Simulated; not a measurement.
A set of 12 reactions (atomization), with CCSD(T)/CBS values in kJ/mol:

```
                                                      reaction      ΔE
             `CB(Cl)O[SiH3]` → B• + C• + Cl• + 6 H• + O• + Si•  4140.1
          `[CH3][InH-]([CH3])[NH3+]` → 2 C• + 10 H• + In• + N•  4579.8
                   `O[SiH](O)CF` → C• + F• + 5 H• + 2 O• + Si•  3828.4
`CN([SiH]Cl)[SiH](F)Cl`• → C• + 2 Cl• + F• + 5 H• + N• + 2 Si•  4313.7
             `O[SiH]1N=C1Cl` → C• + Cl• + 2 H• + N• + O• + Si•  2627.4
    `N[C@@H](F)[Si@@H](O)F` → C• + 2 F• + 5 H• + N• + O• + Si•  4223.9
          `C[O][SnH]([CH3])[SH]` → 2 C• + 8 H• + O• + S• + Sn•  4430.3
         `N[CH2][Zn][SiH3]` → C• + 7 H• + N• + Si• + Zn (atom)  3265.0
                            `O=COCF` → 2 C• + F• + 3 H• + 2 O•  3328.6
        `F[B-](F)(F)[OH+][SiH3]` → B• + 3 F• + 4 H• + O• + Si•  3940.5
                         `CC1(O)C=NC1` → 4 C• + 7 H• + N• + O•  5329.3
     `BN([SiH2][SiH3])[SiH2]Cl` → B• + Cl• + 9 H• + N• + 3 Si•  4898.2
```

Computed with an electronic-structure code on PBE0-D4/def2-TZVP structures; ΔE is electronic, products minus reactants. CCSD(T)/CBS adds triple-zeta CCSD(T) − MP2 to the extrapolated MP2 energy (def2 sets, frozen cores). Small cases extrapolate CCSD(T) itself. Functionals use def2-TZVPP. Open shells (•) are unrestricted, without spin–orbit coupling. Spin–orbit coupling would lower the free atoms: a little for B, C, Cl, F, O, S, Si; strongly for In, Sn. def2 core potentials past Kr. For In, Sn outer-core shells are correlated without core-valence functions, so the limit isn't a true one: a few kJ/mol of doubt a bond, and 10 to 20 or more in all where bonds break to atoms. Scalar relativity is left out up to krypton. One conformer a species, not always the lowest.

Task: Give the mean, mean absolute and largest difference (level minus CCSD(T)/CBS, kJ/mol) for: r2SCAN-D4, ωB97X-V, ωB97M-V, PBE, r2SCAN, PBE0, HF/def2-TZVPP, MP2/def2-TZVPP, CCSD/def2-TZVPP, CCSD(T)/def2-TZVPP, HF/def2-QZVPP, MP2/def2-QZVPP, SCS-MP2/def2-QZVPP, MP2/CBS(def2). (An estimate is asked.)

Result: Computed: 
```tsv
level	mean	mean absolute	largest
r2SCAN-D4	1.3	15.5	-32.0
ωB97X-V	11.4	16.8	45.3
ωB97M-V	9.2	13.8	27.3
PBE	38.5	51.1	161.8
r2SCAN	-4.8	15.8	-38.1
PBE0	-37.3	44.6	-76.7
HF/def2-TZVPP	-1149.4	1149.4	-1597.9
MP2/def2-TZVPP	-39.4	49.6	-116.4
CCSD/def2-TZVPP	-178.0	178.0	-239.0
CCSD(T)/def2-TZVPP	-115.0	115.0	-141.8
HF/def2-QZVPP	-1141.6	1141.6	-1591.3
MP2/def2-QZVPP	29.4	51.9	84.9
SCS-MP2/def2-QZVPP	15.7	23.0	37.8
MP2/CBS(def2)	75.8	77.8	123.2
```

The largest T1 diagnostic in the set is 0.017, for Zn (atom) (customary mark 0.02).

CCSD(T)/CBS is a level of theory with its own doubt, and the functionals carry their triple-zeta basis error, so these figures describe this set and don't rank the functionals.

Wall-clock times of runs on species here (7 to 15 atoms): PBE0-D4/def2-TZVPP single point (12 runs), 1.8 to 10 s each on 2 to 4 threads, plus one NVIDIA H100 GPU for 3 of the runs; wB97X-V/def2-TZVPP single point (12 runs), 3.3 to 18 s each on 2 to 4 threads, plus one NVIDIA H100 GPU for 3 of the runs; wB97M-V/def2-TZVPP single point (12 runs), 3.5 to 34 s each on 2 to 4 threads, plus one NVIDIA H100 GPU for 3 of the runs; CCSD(T)/def2-QZVPP single point, 16 s on one NVIDIA H100 GPU, with 2 threads; PBE0-D4/def2-TZVP relaxation (12 runs), 26 s to 2.5 min each on 2 to 4 threads, plus one NVIDIA H100 GPU for 4 of the runs; PBE0-D4/def2-TZVP vibrational analysis (6 runs), 91 s to 9.7 min each on 2 to 4 threads, plus one NVIDIA H100 GPU for one of the runs. They ran on various AMD EPYC, Arm Neoverse and Intel Xeon processors (where recorded). Some hosts and some GPUs were shared, and the program was a development build.
